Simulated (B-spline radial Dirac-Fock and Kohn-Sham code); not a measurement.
Auger decay of the M5 hole in Fm⁶⁺

System: fermium as Fm⁶⁺, configuration 1s2 2s2 2p6 3s2 3p6 3d10 4s2 4p6 4d10 4f14 5s2 5p6 5d10 5f8 6s2 6p6.

Input of the calculation (task.json; shells as n, l, electrons):

```json
{"items": [{
  "Z": 100,
  "q": 6,
  "cfg": [[1, 0, 2], [2, 0, 2], [2, 1, 6], [3, 0, 2], [3, 1, 6], [3, 2, 10], [4, 0, 2], [4, 1, 6], [4, 2, 10], [4, 3, 14], [5, 0, 2], [5, 1, 6], [5, 2, 10], [5, 3, 8], [6, 0, 2], [6, 1, 6]],
  "A": 257,
  "rrms": 5.8852,
  "do": ["binding", "quiet", "decay"],
  "holes": ["K", "L1", "L2", "L3", "M1", "M2", "M3", "M4", "M5", "N1", "N2", "N3", "N4", "N5", "N6", "N7"]
}]}
```

Launch: `python xray_run.py task.json out`

Level of theory: independent-particle rates on relativistic LDA orbitals of the hole state (multipoles up to L = 3, Coulomb Auger matrix elements, transition energies from Dirac-Fock); a radial finite-basis atomic code. Kinetic energies are configuration averages from the vacuum level; the two-hole energies are estimated from single-hole states.

| transition | kinetic energy (eV) | width (meV) | share (%) |
| --- | --- | --- | --- |
| M5-N1N5 | 1384.6 | 132 | 3.0 |
| M5-N2N5 | 1582.2 | 132 | 3.0 |
| M5-N1N7 | 1813.3 | 80.2 | 1.8 |
| M5-N3N5 | 1963.4 | 184 | 4.2 |
| M5-N2N7 | 2011.9 | 55.5 | 1.3 |
| M5-N4N5 | 2271.8 | 269 | 6.2 |
| M5-N5N5 | 2339.7 | 293 | 6.7 |
| M5-N4N7 | 2702.2 | 167 | 3.8 |
| M5-N5N6 | 2751.6 | 261 | 6.0 |
| M5-N5N7 | 2772.3 | 425 | 9.7 |
| M5-N6N7 | 3181.1 | 768 | 17.6 |
| M5-N7N7 | 3200.4 | 522 | 12.0 |
| M5-N5O4 | 3212.7 | 56.8 | 1.3 |
| M5-N5O5 | 3228.4 | 104 | 2.4 |
| M5-N7O5 | 3659.8 | 69.6 | 1.6 |
| M5-N7O7 | 3803.9 | 68.8 | 1.6 |

The listed channels hold 82 % of the non-radiative rate. Summed by principal shells, of 4.36 eV in all: MNN 79.0 %, MNO 18.9 %, MOO 1.2 %, MNP 0.8 %.
